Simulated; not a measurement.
Consider the redistribution: `CC[Si]O` + `C[N](C)[In]([OH])[Cl]` → `CN(C)[Si]O` + `C[CH2][In]([OH])[Cl]`.

Gas-phase electronic energies from the program, PBE0-D4/def2-TZVP geometries. CBS: MP2 limit from def2 TZ/QZ plus the TZ coupled-cluster correction, frozen cores. DFT in def2-TZVPP. def2 core potentials past Kr. For In outer-core shells are correlated without core-valence functions, which leaves a few kJ/mol of doubt a bond. Each species was taken in one conformer, which may not be the lowest.

| level | ΔE (kJ/mol) | difference from CCSD(T)/CBS |
| --- | --- | --- |
| r2SCAN-D4 | -109.3 | -8.1 |
| PBE0-D4 | -106.5 | -5.3 |
| ωB97M-V | -105.2 | -4.0 |
| HF/def2-TZVPP | -100.7 | 0.5 |
| MP2/def2-TZVPP | -108.3 | -7.1 |
| SCS-MP2/def2-TZVPP | -105.6 | -4.4 |
| CCSD(T)/def2-TZVPP | -103.0 | -1.8 |
| HF/def2-QZVPP | -100.9 | 0.3 |
| MP2/def2-QZVPP | -107.3 | -6.1 |
| MP2/CBS(def2) | -106.5 | -5.3 |
| CCSD(T)/CBS | -101.2 | 0 |

Largest T1 diagnostic among the species: 0.015.

CCSD(T)/CBS has its own doubt, a few kJ/mol and more with outer-core shells, so smaller differences from it don't rank the levels.

Wall times of runs on species here: PBE0-D4/def2-TZVP vibrational analysis (3 runs), 71 s to 3.3 min each. They ran on 4 threads of various AMD EPYC, Arm Neoverse and Intel Xeon processors. Shared hosts; development build.
